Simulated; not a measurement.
PBE against B3LYP (VWN5) for Al(iBu)3, multiplicity 1. Each level is taken at its own relaxed geometries (where no basis is named, def2-SVP; DFT functionals carry a dispersion term only where D3 is named).

The structure compared is the lowest at B3LYP (VWN5) among those that both levels reach and that pass the checks made (modes over 15 cm⁻¹, clear bonding, no singlet with degenerate open orbitals and, where defined, T1 under 0.022 for singlets or 0.03 for open shells and <S²> within 0.1 of the pure value). Its geometry at B3LYP (VWN5):

```xyz
40

Al     0.1776     0.0820    -0.5716
C      2.1625     0.2606    -0.6508
C      2.9750     1.0558     0.3983
C      2.7693     0.4994     1.8140
C      2.6927     2.5634     0.3547
H      2.3628     0.6932    -1.6551
H      2.5661    -0.7673    -0.7121
H      4.0494     0.9288     0.1595
H      1.7208     0.6261     2.1445
H      3.4058     1.0161     2.5521
H      3.0062    -0.5764     1.8645
H      1.6525     2.7914     0.6419
H      2.8555     2.9737    -0.6560
H      3.3534     3.1120     1.0471
C     -0.8926     1.7439    -0.3226
C     -2.3955     1.8539    -0.6625
C     -3.2676     0.9801     0.2489
C     -2.6691     1.5627    -2.1449
H     -0.3359     2.5178    -0.8885
H     -0.7381     2.0383     0.7370
H     -2.7045     2.9028    -0.4837
H     -3.0485    -0.0922     0.1122
H     -4.3405     1.1273     0.0390
H     -3.1010     1.2204     1.3125
H     -2.4212     0.5176    -2.4031
H     -2.0713     2.2195    -2.7991
H     -3.7311     1.7188    -2.3990
C     -0.6067    -1.7052    -0.9932
C     -0.4806    -2.8815     0.0076
C     -1.1535    -2.5624     1.3495
C      0.9714    -3.3305     0.2193
H     -0.1429    -2.0114    -1.9542
H     -1.6767    -1.5576    -1.2289
H     -1.0207    -3.7480    -0.4224
H     -0.6461    -1.7230     1.8623
H     -1.1227    -3.4260     2.0351
H     -2.2099    -2.2773     1.2170
H      1.5699    -2.5479     0.7166
H      1.4651    -3.5661    -0.7380
H      1.0207    -4.2325     0.8522
```
Charge 0, spin multiplicity 1.

```csv
quantity,PBE,B3LYP (VWN5),PBE − B3LYP (VWN5)
mean C–Al bond (Å),2.002,1.994,+0.007
mean C–C bond (Å),1.539,1.539,0.000
mean C–H bond (Å),1.112,1.105,+0.007
highest mode (cm⁻¹),3053,3102,-49
harmonic zero-point energy (kcal/mol),220.97,226.57,-5.60
```

The ab initio and DFT runs are restricted. Only some starts were tried; other isomers or loose complexes may lie lower. Modes are matched by rank, not by symmetry. 

B3LYP (VWN5) is itself an approximate functional, so these are differences between two approximations. Differences are taken before rounding.
Bonds are judged by distance (1.2 times the sum of covalent radii, 1.32 for bridging hydrogen, 1.5 where pieces are held stiffly; atoms across a flat four-ring of two O, N, S or halogen bridges, and doubly bridged s-block atoms, are not joined).
